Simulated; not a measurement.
An input meant for MnBr₂ (charge 0, sextet; atoms displaced at random, 0.08 Å in each coordinate).

```yaml
crystal:
  periodic: [false, false, false]
  atoms:
    - {symbol: Mn, position_ang: [0.058690, -0.015800, 0.236306]}
    - {symbol: Br, position_ang: [0.133240, -0.028769, 2.322289]}
    - {symbol: Br, position_ang: [0.041713, 0.094588, -2.382962]}
basis:
  gaussian: {orbitals: def2-TZVPD}
magnetization: {spin_polarized: true, initial_magnetization: 5}
hamiltonian: {xc: {name: revPBE}, dispersion: d3bjatm}
relax: {f_tol: 0.001, max_steps: 2}
output: {forces: true}
```

```sh
$ dft run in.yaml --threads 4 --pin off --events-out ev --progress --plain --max-ram 3916MiB
```

It prints (some lines left out):

```
Functional definition: revPBE
1294 factors; their error is unknown
mean field evaluation 1: about -171296.9218 eV, gradient 1.9e2 eV
mean field evaluation 2: about -169572.9370 eV, gradient 3.6e2 eV
mean field evaluation 4: about -170952.8335 eV, gradient 3.4e2 eV
mean field evaluation 8: about -171400.4904 eV, gradient 7.6e0 eV
mean field evaluation 16: about -171401.5059 eV, gradient 9.5e-6 eV
mean field -171401.50592623 eV, -6298.8891626756 hartree, gradient 9.5e-6 eV, S^2 8.766834; 0 other end points of the search recorded, 0 dependent functions left out
reference -171401.50600128 eV, -6298.8891654337 hartree; 50, 45 occupied and 112, 117 virtual orbitals, 1294 factors
relax step   1: F+E_penalty+E_count = -171401.65953496 eV  Δ(F+E_penalty+E_count) = +0.000e0 eV  max|allowed force component| = 6.133e0 eV/Å  Δτ_max = 0.0000 Å  (62 SCF iters, accepted)
1294 factors; their error is unknown
mean field -171402.25974275 eV, -6298.9168649216 hartree, gradient 2.6e-5 eV, S^2 8.766392; 0 other end points of the search recorded, 0 dependent functions left out
reference -171402.25981803 eV, -6298.9168676879 hartree; 50, 45 occupied and 112, 117 virtual orbitals, 1294 factors
relax step   2: F+E_penalty+E_count = -171402.41483318 eV  Δ(F+E_penalty+E_count) = -7.553e-1 eV  max|allowed force component| = 5.227e-1 eV/Å  Δτ_max = 0.1617 Å  (41 SCF iters, accepted)
Error: geometry relaxation did not converge after 2 steps: max|allowed force component| = 5.23e-1 eV/Å (threshold 1.0e-3). Raise `relax.max_steps` over both its present limit and 2, loosen `relax.f_tol`, or start from a geometry closer to equilibrium. Where this run's directory can be resumed (`checkpoint.write`), a resume goes on for up to `relax.max_steps` more
```

In this input the relaxation is allowed too few steps for its threshold. The SCF steps converged, but the relaxation ran out of steps.

The calculation behind this (3 atoms in its input) lasted 6.5 s of wall time on 4 threads of Arm Neoverse V2. The host was shared, and the program was a development build.
